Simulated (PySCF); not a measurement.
This PySCF input asks for the NMR shieldings of SMILES Br[Si@@H]([SiH2]SC)S[SiH3], CH$_{9}$BrS$_{2}$Si$_{3}$; the geometry comes from GFN2-xTB.

```python
import basis_set_exchange as bse
import numpy as np
from pyscf import gto, dft
from pyscf.prop import nmr

atoms = """
C     4.081922    0.340739    0.357156
S     2.533856    0.703674    1.232380
Si    1.141287   -0.202284   -0.113576
Si   -0.877953    0.061481    0.951932
Br   -1.308550   -1.653358    2.319135
S    -2.349743    0.071558   -0.618390
Si   -4.250977    0.104013    0.388913
H     4.228362   -0.733726    0.313494
H     4.043037    0.762755   -0.642030
H     4.882270    0.801766    0.926112
H     1.544620   -1.600752   -0.286806
H     1.252001    0.472339   -1.405097
H    -1.158605    1.189326    1.831713
H    -4.186281    1.192226    1.356357
H    -4.420233   -1.188689    1.030682
H    -5.162612    0.356744   -0.709659
"""
names = dict.fromkeys(["C", "S", "Si", "Br", "H"], "pcSseg-1")
basis = {el: gto.basis.parse(bse.get_basis(n, elements=[el], fmt="nwchem")) for el, n in names.items()}
mol = gto.M(atom=atoms, basis=basis, charge=0, verbose=0)
mf = dft.RKS(mol, xc="PBE0")
mf.grids.level = 2
mf.grids.alignment = dft.numint.BLKSIZE   # the property module wants whole blocks of grid points
mf.conv_tol = 1e-9
mf.kernel()

calc = nmr.RKS(mf)   # GIAO
C = mf.mo_coeff
Co = C[:, mf.mo_occ > 0]
resp = mf.gen_response(singlet=True, hermi=2)
def vind(x):   # induced exchange potential for any number of trial vectors
    d = np.einsum("pi,xij,qj->xpq", C, 2 * x.reshape(-1, C.shape[1], Co.shape[1]), Co, optimize=True)
    return np.einsum("xpq,pi,qj->xij", resp(d - d.transpose(0, 2, 1)), C, Co, optimize=True).ravel()
mo1, _ = nmr.rhf.solve_mo1(calc, with_cphf=vind)
sigma = calc.kernel(mo1)
for i, s in enumerate(sigma):   # ppm
    w = np.linalg.eigvalsh((s + s.T) / 2)
    print("%2d %-2s iso %8.1f  s11 %8.1f  s22 %8.1f  s33 %8.1f" % (i, mol.atom_pure_symbol(i), w.mean(), *w))
```

Question: What does it print?

Answer: 
```
 0 C  iso    169.2  s11    156.7  s22    160.0  s33    190.9
 1 S  iso    735.0  s11    636.3  s22    643.1  s33    925.6
 2 Si iso    390.8  s11    340.7  s22    389.7  s33    442.1
 3 Si iso    338.0  s11    265.6  s22    364.8  s33    383.5
 4 Br iso   2595.5  s11   2363.5  s22   2665.7  s33   2757.1
 5 S  iso    742.7  s11    636.6  s22    759.1  s33    832.3
 6 Si iso    405.9  s11    372.1  s22    400.5  s33    445.1
 7 H  iso     29.6  s11     23.8  s22     27.8  s33     37.3
 8 H  iso     29.7  s11     24.0  s22     27.7  s33     37.5
 9 H  iso     29.5  s11     23.3  s22     26.4  s33     38.7
10 H  iso     26.9  s11     23.7  s22     26.0  s33     31.1
11 H  iso     27.0  s11     22.6  s22     26.3  s33     32.0
12 H  iso     25.4  s11     22.2  s22     23.5  s33     30.5
13 H  iso     27.0  s11     23.3  s22     25.1  s33     32.8
14 H  iso     26.8  s11     21.7  s22     26.9  s33     31.7
15 H  iso     27.0  s11     22.8  s22     24.6  s33     33.8
```

These numbers come from an equivalent density-fitted implementation of the same equations, which agrees with the script to about 0.01 ppm for H and up to a few tenths of a ppm for heavy atoms, so last digits may differ.

Relativistic effects, spin–orbit coupling among them, are left out; they matter for Br and for the light atoms bonded to it.

Size and cost of the density-fitted run: 223 basis functions, 100 s wall time on 1 thread of an Arm Neoverse N1, shared host; peak memory 1 GiB.
